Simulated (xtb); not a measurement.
xtb input (GFN1-xTB):

```bash
xtb mol.xyz --gfn 1 --sp --chrg 0 --uhf 1
```
mol.xyz:
```
1

B      0.00000000     0.00000000     0.00000000
```

End of the output:

```
         :::::::::::::::::::::::::::::::::::::::::::::::::::::
         ::                     SUMMARY                     ::
         :::::::::::::::::::::::::::::::::::::::::::::::::::::
         :: total energy              -1.199869627501 Eh    ::
         :: gradient norm              0.000000000000 Eh/a0 ::
         :: HOMO-LUMO gap              0.000000000000 eV    ::
         ::.................................................::
         :: SCC energy                -1.199869627501 Eh    ::
         :: -> electrostatic           0.000000000000 Eh    ::
         :: repulsion energy           0.000000000000 Eh    ::
         :: dispersion energy          0.000000000000 Eh    ::
         :: halogen bond corr.         0.000000000000 Eh    ::
         :: add. restraining           0.000000000000 Eh    ::
         :: total charge              -0.000000000000 e     ::
         :::::::::::::::::::::::::::::::::::::::::::::::::::::

           -------------------------------------------------
          |                Property Printout                |
           -------------------------------------------------

    * Orbital Energies and Occupations

         #    Occupation            Energy/Eh            Energy/eV
      -------------------------------------------------------------
         1        2.0000           -0.4592899             -12.4979
         2        0.3333           -0.2794758              -7.6049 (HOMO)
         3        0.3333           -0.2794758              -7.6049 (LUMO)
         4        0.3333           -0.2794758              -7.6049
      -------------------------------------------------------------
                  HL-Gap            0.0000000 Eh            0.0000 eV
             Fermi-level           -0.3247586 Eh           -8.8371 eV

  Mulliken/CM5 charges         n(s)   n(p)   n(d)
     1B    -0.00000 -0.00000   2.000  1.000  0.000

Wiberg/Mayer (AO) data.
largest (>0.10) Wiberg bond orders for each atom

 ---------------------------------------------------------------------------
     #   Z sym  total        # sym  WBO       # sym  WBO       # sym  WBO
 ---------------------------------------------------------------------------
     1   5 B    0.000
 ---------------------------------------------------------------------------

 dipole moment from electron density (au)
     X       Y       Z
   0.0000   0.0000   0.0000  total (Debye):    0.000

           -------------------------------------------------
          | TOTAL ENERGY               -1.199869627501 Eh   |
          | GRADIENT NORM               0.000000000000 Eh/α |
          | HOMO-LUMO GAP               0.000000000000 eV   |
           -------------------------------------------------

------------------------------------------------------------------------
------------------------------------------------------------------------
 total:
 SCF:
```
